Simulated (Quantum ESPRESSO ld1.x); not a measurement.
Au44+, 35 electrons, occupied as [Ar] 3d10 4s2 4p5 (the NIST ground configuration). Calculated with ld1.x of Quantum ESPRESSO 7.5: Dirac Kohn-Sham, LDA (Slater exchange, VWN5 correlation), spin-unpolarised, spherical densities, point nucleus; open shells fill j = l - 1/2 first.

Spin-orbit splittings of the eigenvalues, e(l+1/2) - e(l-1/2), with zeta = 2 splitting/(2l+1) and mean radii in bohr:

| shell | occ. | splitting (eV) | zeta (eV) | <r> j=l-1/2 | <r> j=l+1/2 |
|---|---|---|---|---|---|
| 2p | 6 | 1837 | 1224 | 0.05795 | 0.06647 |
| 3p | 6 | 418.9 | 279.2 | 0.1711 | 0.1859 |
| 3d | 10 | 91.09 | 36.43 | 0.1613 | 0.1658 |
| 4p | 5 | 136.4 | 90.93 | 0.3602 | 0.3818 |

The run behind this needed 0.67 s of wall time on one thread (processor not recorded).
